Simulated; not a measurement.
```yaml
crystal:
  periodic: [true, true, true]
  atoms:
    - {symbol: Cu, position_ang: [0.002208, -0.005284, 0.000078]}
    - {symbol: S, position_ang: [-0.071062, 0.017152, 2.114124]}
    - {symbol: H, position_ang: [1.168873, 0.515471, 2.277491]}
    - {symbol: S, position_ang: [0.072836, -0.021819, -2.114113]}
    - {symbol: H, position_ang: [-1.172855, -0.505520, -2.277580]}
basis:
  gaussian: {orbitals: aug-cc-pVDZ, fitting: {mean_field: cc-pVTZ-jkfit}}
magnetization: {spin_polarized: true, initial_magnetization: 1}
hamiltonian: {xc: {name: wB97M-V}}
scf: {lower_state_search: light}
output: {forces: true}
```

```sh
$ dft run in.yaml --threads 4 --pin off --events-out ev --progress --plain --max-ram 3916MiB
```

Problem. Predict how the program answers.

Solution. The program refused the input. The species is marked periodic without a cell.
```
Error: YAML parse error: error: line 2 column 3: crystal: missing field `lattice` (a structure is typed as `lattice` and `atoms`, a molecule's as `atoms` in Å alone, or read from a run's directory, `checkpoint`)
 --> <input>:2:3
1 | crystal:
2 |   periodic: [true, true, true]
3 |   atoms:
4 |     - {symbol: Cu, position_ang: [0.002208, -0.005284, 0.000078]}
```

Run time: the run behind this (5 atoms in its input) lasted 0.05 s of wall time on 4 threads of Arm Neoverse V1. The host was shared with other jobs. The program was a development build.
